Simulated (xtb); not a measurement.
xtb input (GFN2-xTB):

```bash
xtb mol.xyz --gfn 2 --sp --chrg 0 --uhf 0
```
mol.xyz:
```
2

Na    -0.00000000    -0.00000000    -2.00393820
Na     0.00000000     0.00000000     2.00393820
```

Output:

```
           -------------------------------------------------
          |                Calculation Setup                |
           -------------------------------------------------

molecular fragmentation (1/2 indicates fragments):
12
# atoms in fragment 1/2:     1     1
 fragment masses (1/2) :       22.99       22.99
CMA distance (Bohr)    :   7.574
constraining FC (au)   :  0.0500

           -------------------------------------------------
          |                 G F N 2 - x T B                 |
           -------------------------------------------------

        Reference                      10.1021/acs.jctc.8b01176
      * Hamiltonian:
        H0-scaling (s, p, d)           1.850000    2.230000    2.230000
        zeta-weighting                 0.500000
      * Dispersion:
        s8                             2.700000
        a1                             0.520000
        a2                             5.000000
        s9                             5.000000
      * Repulsion:
        kExp                           1.500000    1.000000
        rExp                           1.000000
      * Coulomb:
        alpha                          2.000000
        third order                    shell-resolved
        anisotropic                    true
        a3                             3.000000
        a5                             4.000000
        cn-shift                       1.200000
        cn-exp                         4.000000
        max-rad                        5.000000

          ...................................................
          :                      SETUP                      :
          :.................................................:
          :  # basis functions                   8          :
          :  # atomic orbitals                   8          :
          :  # shells                            4          :
          :  # electrons                         2          :
          :  max. iterations                   250          :
          :  Hamiltonian                  GFN2-xTB          :
          :  restarted?                      false          :
          :  GBSA solvation                  false          :
          :  PC potential                    false          :
          :  electronic temp.          300.0000000     K    :
          :  accuracy                    1.0000000          :
          :  -> integral cutoff          0.2500000E+02      :
          :  -> integral neglect         0.1000000E-07      :
          :  -> SCF convergence          0.1000000E-05 Eh   :
          :  -> wf. convergence          0.1000000E-03 e    :
          :  Broyden damping             0.4000000          :
          :  net charge                          0          :
          :  unpaired electrons                  0          :
          ...................................................

 iter      E             dE          RMSdq      gap      omega  full diag
   1     -0.3824910 -0.382491E+00  0.729E+01    1.49       0.0  T
   2     -0.3889161 -0.642513E-02  0.337E+01    1.35       1.0  T
   3     -0.3905087 -0.159263E-02  0.231E+00    1.18       1.0  T
   4     -0.3905123 -0.360365E-05  0.267E+00    1.23       1.0  T
   5     -0.3905320 -0.197011E-04  0.263E-02    1.21       2.7  T
   6     -0.3905320 -0.230894E-08  0.748E-03    1.21       9.4  T
   7     -0.3905321 -0.202511E-09  0.242E-04    1.21     292.8  T
   8     -0.3905321 -0.198785E-12  0.774E-07    1.21   91298.6  T

   *** convergence criteria satisfied after 8 iterations ***

         #    Occupation            Energy/Eh            Energy/eV
      -------------------------------------------------------------
         1        2.0000           -0.1740405              -4.7359 (HOMO)
         2                         -0.1296944              -3.5292 (LUMO)
         3                         -0.0794829              -2.1628
         4                         -0.0794829              -2.1628
         5                         -0.0056255              -0.1531
         6                         -0.0056255              -0.1531
       ...                                ...                  ...
         8                          0.9759892              26.5580
      -------------------------------------------------------------
                  HL-Gap            0.0443461 Eh            1.2067 eV
             Fermi-level           -0.1518674 Eh           -4.1325 eV

 SCC (total)                   0 d,  0 h,  0 min,  0.002 sec
 SCC setup                      ...        0 min,  0.000 sec (  7.202%)
 Dispersion                     ...        0 min,  0.000 sec (  2.003%)
 classical contributions        ...        0 min,  0.000 sec (  1.470%)
 integral evaluation            ...        0 min,  0.000 sec (  7.692%)
 iterations                     ...        0 min,  0.001 sec ( 60.454%)
 molecular gradient             ...        0 min,  0.000 sec ( 10.893%)
 printout                       ...        0 min,  0.000 sec (  9.574%)

         :::::::::::::::::::::::::::::::::::::::::::::::::::::
         ::                     SUMMARY                     ::
         :::::::::::::::::::::::::::::::::::::::::::::::::::::
         :: total energy              -0.390508297136 Eh    ::
         :: gradient norm              0.017114940328 Eh/a0 ::
         :: HOMO-LUMO gap              1.206718390016 eV    ::
         ::.................................................::
         :: SCC energy                -0.390532050014 Eh    ::
         :: -> isotropic ES            0.000000038062 Eh    ::
         :: -> anisotropic ES          0.003214624697 Eh    ::
         :: -> anisotropic XC          0.011344900187 Eh    ::
         :: -> dispersion             -0.003304783684 Eh    ::
         :: repulsion energy           0.000023752878 Eh    ::
         :: add. restraining           0.000000000000 Eh    ::
         :: total charge              -0.000000000000 e     ::
         :::::::::::::::::::::::::::::::::::::::::::::::::::::

           -------------------------------------------------
          |                Property Printout                |
           -------------------------------------------------

    * Orbital Energies and Occupations

         #    Occupation            Energy/Eh            Energy/eV
      -------------------------------------------------------------
         1        2.0000           -0.1740405              -4.7359 (HOMO)
         2                         -0.1296944              -3.5292 (LUMO)
         3                         -0.0794829              -2.1628
         4                         -0.0794829              -2.1628
         5                         -0.0056255              -0.1531
         6                         -0.0056255              -0.1531
         7                         -0.0026591              -0.0724
         8                          0.9759892              26.5580
      -------------------------------------------------------------
                  HL-Gap            0.0443461 Eh            1.2067 eV
             Fermi-level           -0.1518674 Eh           -4.1325 eV

     #   Z          covCN         q      C6AA      α(0)
     1  11 Na       0.214    -0.000  1527.504   160.198
     2  11 Na       0.214     0.000  1527.504   160.198

 Mol. C6AA /au·bohr⁶  :       6110.016462
 Mol. C8AA /au·bohr⁸  :     795038.256922
 Mol. α(0) /au        :        320.395039

Wiberg/Mayer (AO) data.
largest (>0.10) Wiberg bond orders for each atom

 ---------------------------------------------------------------------------
     #   Z sym  total        # sym  WBO       # sym  WBO       # sym  WBO
 ---------------------------------------------------------------------------
     1  11 Na   1.000 --     2 Na   1.000
Note: The following floating-point exceptions are signalling: IEEE_DENORMAL
normal termination of xtb
     2  11 Na   1.000 --     1 Na   1.000
 ---------------------------------------------------------------------------

Topologies differ in total number of bonds
Writing topology from bond orders to xtbtopo.mol

molecular dipole:
                 x           y           z       tot (Debye)
 q only:        0.000       0.000       0.000
   full:        0.000       0.000       0.000       0.000
molecular quadrupole (traceless):
                xx          xy          yy          xz          yz          zz
 q only:        0.000       0.000       0.000       0.000       0.000      -0.000
  q+dip:       -9.258       0.000      -9.258       0.000      -0.000      18.516
   full:       -4.909      -0.000      -4.909       0.000      -0.000       9.819

           -------------------------------------------------
          | TOTAL ENERGY               -0.390508297136 Eh   |
          | GRADIENT NORM               0.017114940328 Eh/α |
          | HOMO-LUMO GAP               1.206718390016 eV   |
           -------------------------------------------------

------------------------------------------------------------------------
------------------------------------------------------------------------
 total:
 SCF:
```

This state (charge 0, singlet) is run at the B3LYP-D3(BJ)/def2-TZVP relaxed geometry of the species with charge 1 and multiplicity 2.
